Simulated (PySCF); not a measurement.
## Calculated properties of `C/N=C\c1ccc(F)cc1`

Compound: C₈H₈FN.
Z-matrix (Å and degrees, PBE0-D3(BJ)/def2-SVP geometry), rows numbered from 1:
```
C 
N   1  1.4353
C   2  1.2695  1  122.87
C   3  1.4827  2  130.79  1    -1.95
C   4  1.4033  3  123.69  2   -37.26
C   5  1.3917  4  121.02  3  -179.07
C   6  1.3898  5  119.04  4    -0.24
F   7  1.3300  6  119.28  5  -179.46
C   7  1.3905  6  121.53  5     1.29
C   9  1.3897  7  118.72  6    -0.52
H   1  1.1041  2  109.83  3   100.10
H   1  1.1056  2  115.34  3   -22.19
H   1  1.1012  2  108.73  3  -144.32
H   3  1.1042  2  115.64  1   176.37
H   5  1.0906  4  120.05  3    -1.01
H   6  1.0914  5  121.62  4   179.39
H   9  1.0914  7  119.39  6   178.97
H  10  1.0934  4  119.16  3    -0.48
```

Structural features include: imine, benzene ring and C–F bond.

PBE0-D3(BJ)/def2-SVP geometry optimisation, gas phase (PySCF):

```yaml
Point_group: C1
Rotational_constants_A_B_C: 3.656, 0.735, 0.635 GHz
```

**CAM-B3LYP/def2-SVPD ground state, ΔSCF and vertical TDDFT (core frozen in the response) (PySCF)**

```yaml
Dipole_moment: 0.80 D
HOMO_energy: -8.37 eV
LUMO_energy: -0.25 eV
HOMO–LUMO_gap: 8.12 eV
Lowest_singlet_excitation: 4.43 eV (280 nm, f = 0.004)
Strongest_line_among_the_10_lowest_singlet_transitions: S6 at 6.68 eV (186 nm, f = 0.497)
Lowest_triplet_excitation_Tamm–Dancoff: 3.63 eV
Static_isotropic_polarisability: 102.4 au
Vertical_ionisation_energy: 8.99 eV
Electronic_spatial_extent_⟨r²⟩_about_the_centre_of_nuclear_charge: 1699 bohr²
```

B97-2/pcSseg-1 ground state and GIAO shieldings, non-relativistic (PySCF):

```yaml
13C_chemical_shifts_computed_TMS_as_zero_by_class: 167.1 (C7), 160.9 (C3), 134.0 (C5/C10), 129.4 (C4), 117.6 (C6/C9), 41.9 (C1) ppm
1H_chemical_shifts_computed_TMS_as_zero_by_class: 8.39 (H14), 7.36 (H15/H18), 7.15 (H16/H17), 3.65 (H11/H12/H13) ppm
Isotropic_shieldings_of_nuclei_other_than_C_and_H_by_class: -110 (N2), 286 (F8) ppm
```

Monoisotopic mass (most abundant isotopes): 137.0641 u.

The rotational constants make it an asymmetric top with κ = (2B − A − C)/(A − C) = -0.93, nearer the prolate limit (−1). No computed singlet falls in the visible range (750 to 380 nm, 1.65 to 3.26 eV); S1 lies 1.17 eV above its blue end. The polarisability is 15.17 Å³ as a volume (1 au = 0.148185 Å³), or 1.42 au for each of the 72 electrons. The principal polarisabilities are 64.7, 103.2 and 139.2 au; their mean is the isotropic value. The largest Löwdin shares of the HOMO are 0.24 on N2, 0.15 on C4, 0.11 on C7 and 0.10 on C3. The vertical singlet–triplet gap S1 − T1 is 0.80 eV (TDDFT singlet less Tamm–Dancoff triplet; S1: HOMO−1→LUMO, weight 0.51, beside HOMO→LUMO, weight 0.33; T1: HOMO→LUMO, weight 0.80).

 NMR classes are plain means over equivalent atoms (diastereotopic ones count apart unless rotation or inversion swaps them), as if these changed places fast; in this geometry the members of some classes differ.

One conformer stands for the species.

Wall-clock times with 18 atoms in the input: B97-2/pcSseg-1 NMR shielding, 34 s; PBE0-D3(BJ)/def2-SVP geometry optimisation, 3.4 min; TDDFT CAM-B3LYP/def2-SVPD, 9.9 min. They ran on one thread of Arm Neoverse V2. This isn't a like-for-like benchmark. The hosts were shared with other jobs, which can slow a run.
